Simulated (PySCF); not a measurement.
C$_{4}$H$_{14}$BN, singlet, at a GFN2-xTB geometry, with bond 19-11 at 1.4 times its length.

Input for PySCF:
```python
from pyscf import gto, scf, mcscf, mrpt
import numpy

mol = gto.M(
    atom='''
B     0.220791    0.991068    0.851288
H     0.168590    0.585891    1.974532
H     1.266250    1.516223    0.606749
C    -1.041691    1.941774    0.484779
H    -0.999730    2.825270    1.119385
H    -2.014105    1.484096    0.669252
H    -1.041836    2.308152   -0.542282
C     0.317762   -0.047175   -1.505912
N     0.217265   -0.391085   -0.091649
C    -0.999399   -1.163546    0.135388
C     1.372349   -1.200552    0.284739
H     0.374971   -0.947364   -2.126139
H     1.206741    0.558139   -1.666716
H    -0.550992    0.534394   -1.802275
H    -1.090149   -1.388612    1.195414
H    -0.983218   -2.098510   -0.433713
H    -1.864151   -0.578586   -0.165961
H     1.416959   -2.121186   -0.305654
H     2.646594   -0.397382    0.065098
H     1.309206   -1.451804    1.340694
''',
    basis='sto-3g',
    charge=0,
    spin=0,
    verbose=4,
)

mf = scf.RHF(mol)
mf.kernel()
mc = mcscf.CASCI(mf, 4, 2)
mc.fix_spin_(ss=0.0)
mc.kernel()
occ = numpy.linalg.eigvalsh(mc.fcisolver.make_rdm1(mc.ci, mc.ncas, mc.nelecas))[::-1]
ss = mc.fcisolver.spin_square(mc.ci, mc.ncas, mc.nelecas)[0]
print('natural occupations', occ.round(4), ' <S^2>', round(ss, 4))
e2 = mrpt.NEVPT(mc).kernel()
print('E(NEVPT2) = %.10f' % (mc.e_tot + e2))
```

### Question
Estimate the natural occupations of the active orbitals that CASCI(2,4)+NEVPT2/STO-3G in PySCF returns for this input.

### Answer
2.00, 0.00, 0.00, 0.00. The active electron pair is that of the B–C bond. The pair of the stretched C–H bond stays in the doubly occupied core, so these occupations don't show how strongly that bond is correlated.

### Question
What is the computed SCF-reference Mulliken (on the basis functions themselves) charges in atom order (CASCI(2,4)+NEVPT2/STO-3G)?

### Answer
B1 0.17, H2 -0.14, H3 -0.14, C4 -0.28, H5 0.03, H6 0.01, H7 0.01, C8 -0.08, N9 -0.23, C10 -0.08, C11 -0.02, H12 0.07, H13 0.10, H14 0.10, H15 0.10, H16 0.07, H17 0.10, H18 0.06, H19 0.05, H20 0.09

### Question
What is the computed SCF-reference HOMO-LUMO gap (CASCI(2,4)+NEVPT2/STO-3G)?

### Answer
18.39 eV

### Question
What is the computed number of basis functions (CASCI(2,4)+NEVPT2/STO-3G)?

### Answer
44

### Question
Predict the SCF-reference HOMO energy from CASCI(2,4)+NEVPT2/STO-3G.

### Answer
-9.03 eV

### Question
Give the nuclear repulsion energy at the level CASCI(2,4)+NEVPT2/STO-3G.

### Answer
267.1783 Eh
